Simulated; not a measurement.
The numbers below are computed, except where a source is named.
Question: Coulomb parameter of the 3d shell of the zinc ion Zn2+ in the model configuration [Ar] 3d9 4s1, as a second difference U = [E(n + 0.25) + E(n - 0.25) - 2 E(n)] / (0.25)^2 with all orbitals relaxed. "Bare": the charge of the atom changes with n. "Screened": the 4s shell takes up the change at fixed total charge, which measures U(3d,3d) + U(4s,4s) - 2 U(3d,4s). Code: a radial shooting solver on a logarithmic mesh with Libxc functionals. Model: Dirac Kohn-Sham, PBE, spin-unpolarised, spherical densities, point nucleus; open shells are shared between the two j in proportion to 2j + 1. Estimate both.

Answer: U(bare) = 19.774 eV, U(screened by 4s) = 5.178 eV.

Cost: 5 timed runs behind this took 0.1 to 0.11 s of wall time each (median 0.11 s), on one thread (processor not recorded).
